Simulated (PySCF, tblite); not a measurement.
Isomers of C3H5F2O2Si (doublet state), one GFN2-xTB conformer each. Single-point energies are computed at B3LYP/pcH-1 (PySCF, gas phase, no added dispersion term), electronic only. GFN2-xTB treats the open shell by occupation alone, and not every SCF solution was tested for stability.

Question: Rank them by B3LYP/pcH-1 energy, lowest first (kJ/mol).
A. `[F:1][C:2]([F:3])[O:4]/[CH:5]=[CH:6]\[O:7][SiH3:8]` (doublet state) with F1–C2–O4–C5 -29°, C2–O4–C5–C6 -165°, C5–C6–O7–Si8 0°
B. `[F:1][CH:2]([F:3])[O:4]/[CH:5]=[C:6]\[O:7][SiH3:8]` (doublet state) with F1–C2–O4–C5 -80°, C2–O4–C5–C6 116°, C5–C6–O7–Si8 2°
C. `[F:1][CH:2]([F:3])[O:4]/[C:5]=[CH:6]\[O:7][SiH3:8]` (doublet state) with F1–C2–O4–C5 173°, C2–O4–C5–C6 30°, C5–C6–O7–Si8 165°

Answer: A (0.0), B (31.9), C (54.4).

GFN2-xTB itself gives, in the same order: 0.0, 43.6, 67.3. Both levels put the same isomer lowest; measured from each level's own lowest isomer, the values differ by up to 12.9 kJ/mol (FC(F)O/[C]=C\O[SiH3]: 67.3 against 54.4).

Q: What happens when harmonic zero-point energies from GFN2-xTB frequencies are added?

A: 
```csv
SMILES,ZPE (kJ/mol),electronic (kJ/mol),with ZPE (kJ/mol)
F[C](F)O/C=C\O[SiH3],193.1,0.0,0.0
FC(F)O/C=[C]\O[SiH3],192.0,31.9,30.8
FC(F)O/[C]=C\O[SiH3],191.8,54.4,53.0
```

The zero-point energies span 1.3 kJ/mol. The order is unchanged.

Wall times with 13 atoms in the input: PySCF (3 runs), 62 s to 2 min each. They ran on one thread of Arm Neoverse N1 or Arm Neoverse V2. The times give a sense of scale. The hosts were shared, so the times are rough.
